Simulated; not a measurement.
Consider the redistribution: `[CH3][AlH][S]C` + `[SiH3][SiH2][SeH]` → `[CH3][AlH][SiH2][SeH]` + `CS[SiH3]`.

Computed with an electronic-structure code on PBE0-D4/def2-TZVP structures; ΔE is electronic, products minus reactants. CCSD(T)/CBS is the MP2 limit (def2-TZVPP, def2-QZVPP) plus CCSD(T) − MP2 in def2-TZVPP, frozen cores. Functionals use def2-TZVPP. B3LYP here is the variant with VWN-RPA as its local correlation; programs differ in this. HSE06 is defined as in plane-wave codes. For Se outer-core shells are correlated without core-valence functions, which leaves a few kJ/mol of doubt a bond. Scalar relativity is left out up to krypton. Each species was taken in one conformer, which may not be the lowest.

Is it downhill or uphill in electronic energy at CCSD(T)/CBS, and by how much? (An estimate is asked.)

Computed: Uphill: ΔE = +58.1 kJ/mol.

What do these levels give: B3LYP-D4, HSE06-D4, CAM-B3LYP-D4, ωB97X-V, B2PLYP, r2SCANh, HSE06, CAM-B3LYP, LC-ωPBE, RPA@PBE/def2-TZVPP, MP2/def2-TZVPP, CCSD/CBS(def2)? (Estimate.)

Computed: B3LYP-D4 59.1, HSE06-D4 56.6, CAM-B3LYP-D4 59.3, ωB97X-V 56.9, B2PLYP 57.9, r2SCANh 59.6, HSE06 55.2, CAM-B3LYP 57.7, LC-ωPBE 55.7, RPA@PBE/def2-TZVPP 55.6, MP2/def2-TZVPP 58.8, CCSD/CBS(def2) 57.2 kJ/mol.

Largest T1 diagnostic among the species: 0.011.

In def2-TZVPP, CCSD(T) changes the Hartree–Fock value by +3.9 kJ/mol (the triples alone add +0.9 kJ/mol) and MP2 changes it by +4.6 kJ/mol. Leaving LDA and LC-ωPBE aside and taking each functional with its dispersion term where it has one, the values, not all of them listed here, spread over 5.8 kJ/mol, from revPBE-D4 to B97M-V. LDA lies +4.5 kJ/mol from PBE without D4. At CCSD(T), def2-SVP lies +4.6 kJ/mol from the extrapolated value and def2-TZVPP −0.1 kJ/mol.

Wall-clock times of runs on species here (9 to 11 atoms): revPBE-D4/def2-TZVPP single point (4 runs), 0.9 to 3 s each; CAM-B3LYP-D4/def2-TZVPP single point (4 runs), 1.4 to 5.5 s each; B97M-V/def2-TZVPP single point (4 runs), 4.4 to 14 s each; PBE0-D4/def2-TZVP vibrational analysis (4 runs), 39 s to 4.1 min each. They ran on 2 to 4 threads of Arm Neoverse V1 or Arm Neoverse V2 (where recorded). Some hosts were shared, and the program was a development build.
